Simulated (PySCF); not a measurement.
Gas-phase reaction: 5 Se(CH₃)₂ → 5 H₂Se + 2 CH₄ + 2 C₄H₆ (cyclic)

Energies from PySCF, thermal terms from the rigid-rotor harmonic-oscillator model, ideal gas at 1 bar. † marks an energy on the PBE0/def2-TZVP geometry and frequencies; other levels use their own. MP2 freezes the core. All species are closed-shell singlets. Se: all electrons, no relativistic terms. MP2 isn't extrapolated to the basis-set limit; its ΔH°(298 K) is 220.1 kJ in def2-SVP and 351.3 kJ in def2-TZVPP. The harmonic model lacks anharmonicity and excited electronic states, which grow with temperature; levels with a mode under 35 cm⁻¹ are left out. Internal rotation in Se(CH₃)₂ is treated as a harmonic vibration of one conformer, which makes the entropy rough.

```json
[
 {"level": "MP2/def2-SVP†", "ΔE electronic, kJ": "314", "ΔH°(298 K), kJ": "220", "ΔS°(298 K), J/K": "492", "ΔG°(600 K), kJ": "-73"},
 {"level": "PBE0/def2-QZVP†", "ΔE electronic, kJ": "409", "ΔH°(298 K), kJ": "315", "ΔS°(298 K), J/K": "492", "ΔG°(600 K), kJ": "22"},
 {"level": "PBE0/def2-SVP†", "ΔE electronic, kJ": "364", "ΔH°(298 K), kJ": "270", "ΔS°(298 K), J/K": "492", "ΔG°(600 K), kJ": "-23"},
 {"level": "PBE0/def2-TZVP", "ΔE electronic, kJ": "410", "ΔH°(298 K), kJ": "316", "ΔS°(298 K), J/K": "492", "ΔG°(600 K), kJ": "23"},
 {"level": "r2SCAN/def2-TZVP†", "ΔE electronic, kJ": "421", "ΔH°(298 K), kJ": "327", "ΔS°(298 K), J/K": "492", "ΔG°(600 K), kJ": "34"},
 {"level": "ωB97X-V/def2-TZVP†", "ΔE electronic, kJ": "422", "ΔH°(298 K), kJ": "328", "ΔS°(298 K), J/K": "492", "ΔG°(600 K), kJ": "35"}
]
```
ΔH° is lowest at MP2/def2-SVP† and highest at ωB97X-V/def2-TZVP†. No reference value is set beside these.
